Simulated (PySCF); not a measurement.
## Tl(III) with different ligands

Computed with PySCF 2.14.0, r2SCAN, def2-SVP on the ligands, density fitting, scalar-relativistic core potentials, no spin-orbit coupling, vacuum. The metal has def2-SVP with ECP60. Each complex is relaxed within the symmetry of a template of the same shape. Distances are means of the shortest metal–ligand contacts, charges and spins Mulliken's; removal energies are rigid, with the ligand's formal charge and no counterpoise, so too large; for an anion taken off a cation in vacuum most of it is the attraction of opposite charges, and multiply charged cations can part far more cheaply with an electron moved from ligand to metal.

| complex | point group | M–first ligand (Å) | charge on M (e) | dipole (D) | HOMO–LUMO gap (eV) | removal of one first-named ligand (eV) | unstable modes (below −25 cm⁻¹) |
| --- | --- | --- | --- | --- | --- | --- | --- |
| Tl(SH)3 | C3h | 2.478 | 0.42 | 0.01 | 3.09 | 9.43 | not given |
| TlI3 | D3h | 2.736 | 0.42 | 0.00 | 2.28 | 7.72 | not given |

What does the calculation give for Tl(CH3)3?

point group: C3v, M–first ligand (Å): 2.247, charge on M (e): 0.46, dipole (D): 0.07, HOMO–LUMO gap (eV): 4.55, removal of one first-named ligand (eV): 10.10, unstable modes (below −25 cm⁻¹): not given.
```xyz
13

Tl    0.0000    0.0000   -0.6228
C     2.2472    0.0000   -0.6382
H     2.5851    0.0000   -1.6865
H     2.6320    0.9012   -0.1399
H     2.6320   -0.9011   -0.1399
C    -1.1236    1.9461   -0.6382
H    -1.2926    2.2387   -1.6865
H    -2.0964    1.8288   -0.1399
H    -0.5356    2.7299   -0.1399
C    -1.1236   -1.9461   -0.6382
H    -1.2925   -2.2388   -1.6865
H    -0.5355   -2.7299   -0.1399
H    -2.0964   -1.8288   -0.1399
```

Moved off a saddle point of the template and relaxed again: Tl(SH)3. One start shape was tried for each, so a minimum needn't be the lowest isomer.

Cost: 9 timed runs behind this (inputs of 4 to 13 atoms) took 1.3 to 84 s of wall time each (median 25 s), on 2 threads of Arm Neoverse V1 or Intel Xeon 6975P-C (Granite Rapids). The hosts were shared with other jobs.
